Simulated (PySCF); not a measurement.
C₂H₆N, charge -1, multiplicity 1. Atoms are numbered in the order given.

```xyz
9

C     -1.2039     0.2644     0.0423
C      0.1554    -0.4498    -0.2523
N      1.3317     0.2401     0.1294
H     -2.0874    -0.3090    -0.3491
H     -1.1943     1.2795    -0.4097
H     -1.3310     0.3927     1.1394
H      0.0087    -1.5077     0.1780
H      0.1680    -0.6172    -1.3653
H      1.4047     0.1939     1.1610
```
Charge -1, spin multiplicity 1.

Geometry: PBE-D3(BJ)/def2-SVPD. The spin state was assumed, not searched. The isomer is the one that the SMILES or the coordinates give; other isomers of the formula were not compared. Other conformers were not sampled.

Computed with M06-2X/def2-TZVPD in PySCF.

Mulliken values depend strongly on the basis, most of all with diffuse functions as here. ESP charges are fitted to the potential on shells at 1.4 to 2.0 van der Waals radii. Atomic charges (e):

```json
[
 {"atom": "C1", "Mulliken": "-1.20", "ESP fit": "-0.45", "meta-Löwdin": "-0.36", "IAO": "-0.43"},
 {"atom": "C2", "Mulliken": "-0.38", "ESP fit": "0.87", "meta-Löwdin": "-0.08", "IAO": "…"},
 {"atom": "N3", "Mulliken": "-1.03", "ESP fit": "-1.38", "meta-Löwdin": "-0.86", "IAO": "-1.00"},
 {"atom": "H4", "Mulliken": "0.34", "ESP fit": "-0.02", "meta-Löwdin": "0.04", "IAO": "…"},
 {"atom": "H5", "Mulliken": "0.27", "ESP fit": "0.05", "meta-Löwdin": "0.07", "IAO": "…"},
 {"atom": "H6", "Mulliken": "0.28", "ESP fit": "0.04", "meta-Löwdin": "0.07", "IAO": "…"},
 {"atom": "H7", "Mulliken": "0.28", "ESP fit": "-0.26", "meta-Löwdin": "-0.01", "IAO": "0.01"},
 {"atom": "H8", "Mulliken": "0.31", "ESP fit": "-0.13", "meta-Löwdin": "0.04", "IAO": "0.07"},
 {"atom": "H9", "Mulliken": "0.12", "ESP fit": "0.27", "meta-Löwdin": "0.09", "IAO": "…"}
]
```

Task: Some entries are withheld; supply them. (The exact figures need the calculation; the answer reports its results.)

Result: 
- C2, IAO: -0.07
- H4, IAO: 0.07
- H5, IAO: 0.11
- H6, IAO: 0.10
- H9, IAO: 0.16
